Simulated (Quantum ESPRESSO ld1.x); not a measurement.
Results of a calculation; reference values are marked as such.
Orbital eigenvalues (eV) of the mendelevium ion Md+, [Rn] 5f13 7s1, of relativity; Dirac values are averaged over j with weights 2j + 1. Spin-unpolarised spherical Kohn-Sham, PBE, point nucleus, ld1.x of Quantum ESPRESSO 7.5. A level marked "c x" has the speed of light scaled by that factor and shares open shells by 2j + 1; other Dirac levels either fill j = l - 1/2 first or share by 2j + 1.

| shell | non-rel. |
|---|---|
| 3d | -4687.5 |
| 4s | -1477.3 |
| 4p | -1326.2 |
| 4d | -1043.2 |
| 4f | -646.97 |
| 5s | -323.84 |
| 5p | -261.85 |
| 5d | -151.53 |
| 6s | -45.768 |
| 6p | -29.211 |
| 5f | -20.865 |
| 7s | -7.9214 |

Give the values at the level "Dirac, low j first".

Answer. 
shell  Dirac, low j first  change of magnitude (%)
3d                -4662.0                    -0.55
4s                -1975.3                   +33.71
4p                -1512.7                   +14.06
4d                -1034.8                    -0.80
4f                -595.58                    -7.94
5s                -459.44                   +41.87
5p                -308.61                   +17.86
5d                -147.57                    -2.62
6s                -68.528                   +49.73
6p                -33.988                   +16.35
5f                -12.054                   -42.23
7s                -9.6953                   +22.39

Of two timed runs behind this, the shorter needed 0.92 s of wall time and the longer 1.4 s, on one thread (processor not recorded).
